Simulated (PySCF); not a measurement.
**Fine-structure interval of Pa⁶⁴⁺ by level of theory**

Pa⁶⁴⁺ [Ar] 3d9 [3d3/2^4 3d5/2^5, M_J = 5/2] → Pa⁶⁴⁺ [Ar] 3d9 [3d3/2^3 3d5/2^6, M_J = 3/2], as a difference of total energies. Computed with PySCF 2.14 in an uncontracted even-tempered set (15 s from 21 bohr⁻², ratio 2.8; 13 p from 28 bohr⁻², ratio 2.8; 8 d from 28 bohr⁻², ratio 2.8; 3 f from 99 bohr⁻², ratio 3), with the two-component X2C-1e Hamiltonian. Correlated levels: [Ne] frozen; the 72 highest virtual spinors dropped. "Screened" scales the spin-orbit matrix elements by Boettger's factors to mimic the two-electron term; Breit and QED terms are absent.

```tsv
method	fine-structure interval (cm⁻¹)
GHF (screened spin-orbit)	1481700
GMP2 (screened spin-orbit)	1480900
GHF (bare spin-orbit)	1667700
```
